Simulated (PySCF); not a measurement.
Positional isomers: thieno[3,2-b]thiophene methoxy+silyl. All species are isolated molecules in the gas phase. One relaxed conformer stands for each flexible species; it need not be the lowest. Strings in code marks are SMILES.

The vertical ionisation energy (Delta-SCF) from two functionals at the same geometries (PBE0-D3(BJ)/def2-SVP), both in PySCF: PBE-D3(BJ)/def2-TZVP and M06-2X/def2-TZVP. Delta-SCF ions had no search for a lower state. 

```
species                                          PBE-D3(BJ)/def2-TZVP (eV)  M06-2X/def2-TZVP (eV)
-----------------------------------------------  -------------------------  ---------------------
`COc1c([SiH3])sc2ccsc12` (C–O–C–C torsion 177°)                       7.26                   7.72
`COc1cc2sc([SiH3])cc2s1` (C–O–C–S torsion 0°)                         7.21                   7.60
`COc1csc2c([SiH3])csc12` (C–O–C–C torsion 0°)                         7.42                   7.92
`COc1csc2cc([SiH3])sc12` (C–O–C–C torsion 0°)                         7.41                   7.90
`COc1sc2ccsc2c1[SiH3]` (C–O–C–S torsion 1°)                           7.20                   7.58
```

Over these rows, drawn at random from the members with no instability flagged (it was tested for open shells, ions and some series alone), PBE minus M06-2X: mean -0.45 eV, from -0.50 eV to -0.39 eV.
